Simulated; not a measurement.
**Strength of the Zn–H bond: CH4OZn → CH3OZn + H**

Gas-phase species: CH4OZn `C[O][ZnH]`, singlet; CH3OZn `C[O][Zn]`, doublet; H atom, doublet. 

Shapes, held fixed at every level: PBE0-D4/def2-TZVP. Programs: an electronic-structure code. The zero-point and thermal change to 298 K, harmonic and unscaled (PBE0-D4/def2-TZVP), is -13.6 kJ/mol.

**Question.** Estimate ΔH(298 K) of this reaction.

**Answer.** wB97X-V/def2-TZVPP gives ΔH(298 K) = +339.8 kJ/mol; the levels span +236.7 to +363.4. The median of the levels is +324.6. Hartree–Fock misses the correlation of the pair that is broken and comes out low. No measured value is set beside it here. Open shells run unrestricted. Relativity is left out for Zn. Core time is wall time times threads, on shared x86 and Arm servers, and rough.

```csv
level,kind,ΔH(298 K) (kJ/mol),core time (sum over the molecules)
HF/def2-SVP,Hartree–Fock,+236.7,–
SPW92/def2-TZVPP,LDA,+363.4,7.5 s
r2SCAN-D4/def2-TZVPP,meta-GGA,+324.6,17 s
B3LYP-D4/def2-TZVPP,global hybrid,+323.4,15 s
BHLYP-D4/def2-TZVPP,global hybrid,+321.2,15 s
wB97M-V/def2-TZVPP,range-separated hybrid,+337.4,40 s
wB97X-V/def2-TZVPP,range-separated hybrid,+339.8,30 s
```

Timing: 23 timed runs behind this took 0.05 to 59 s of wall time each (median 1.8 s), on 2 to 4 threads of AMD EPYC 7R13 or Intel Xeon 6975P-C (where recorded). Some hosts were shared, and the program was a development build.
